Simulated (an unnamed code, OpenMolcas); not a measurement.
# From OpenMolcas to the unnamed code

This OpenMolcas 26.06 job computes C2H7AlO (SMILES [CH3][Al]([CH3])[OH]):

coord.xyz:
```
11

C     -0.015900     1.513700    -1.055700
Al    -0.229400    -0.242300    -0.246600
C      0.537500    -0.754200     1.475800
O     -1.135900    -1.369900    -1.148400
H      1.037800     1.807200    -1.105000
H     -0.523000     2.283700    -0.464200
H     -0.425500     1.548200    -2.067700
H      1.530400    -1.197100     1.337200
H     -0.068800    -1.495100     2.004500
H      0.667000     0.108000     2.136200
H     -1.308600    -2.259500    -0.845500
```

run.input:
```
>>> EXPORT MOLCAS_PRINT=2
&gateway
baslib = $CurrDir
coord = coord.xyz
basis = cc-pVDZ
group = NoSym
&seward
gridinput
Grid=UltraFine
End of Grid
&scf
ksdft = BLYP
thresholds = 1e-10 1e-07 1e-07 1e-05
prorbitals = 1 2
&alaska
```

```bash
$ export MOLCAS_MEM=1860
$ pymolcas run.input > run.log
```

(Basis files named in the input come from the Basis Set Exchange and aren't shown.)

The shape is that of a PBE0-D4/def2-TZVP optimisation.

It gives a total energy of -398.066315 Eh.

Task: Translate the job to the unnamed code as an input file of the program's own, asking for the energy.

Result: One way, which was run:

in.yaml:
```yaml
basis:
  gaussian:
    orbitals: cc-pVDZ
crystal:
  periodic: [false, false, false]
  atoms:
    - {symbol: C, position_ang: [-0.015900, 1.513700, -1.055700]}
    - {symbol: Al, position_ang: [-0.229400, -0.242300, -0.246600]}
    - {symbol: C, position_ang: [0.537500, -0.754200, 1.475800]}
    - {symbol: O, position_ang: [-1.135900, -1.369900, -1.148400]}
    - {symbol: H, position_ang: [1.037800, 1.807200, -1.105000]}
    - {symbol: H, position_ang: [-0.523000, 2.283700, -0.464200]}
    - {symbol: H, position_ang: [-0.425500, 1.548200, -2.067700]}
    - {symbol: H, position_ang: [1.530400, -1.197100, 1.337200]}
    - {symbol: H, position_ang: [-0.068800, -1.495100, 2.004500]}
    - {symbol: H, position_ang: [0.667000, 0.108000, 2.136200]}
    - {symbol: H, position_ang: [-1.308600, -2.259500, -0.845500]}
hamiltonian:
  xc: {name: BLYP}
accuracy: high
output:
  orbitals: {seedname: orbitals}
```

```bash
$ dft run in.yaml --threads 1 --pin off --max-ram 3480MiB --events-out events.jsonl --progress --plain --runs-dir runs
```

Its energy is -398.066315 Eh, the same as the first but for the last digit, at most.

Wall times with 11 atoms in the input: unnamed code, 7.2 s on one thread of Arm Neoverse V2. The unnamed code was a development build.
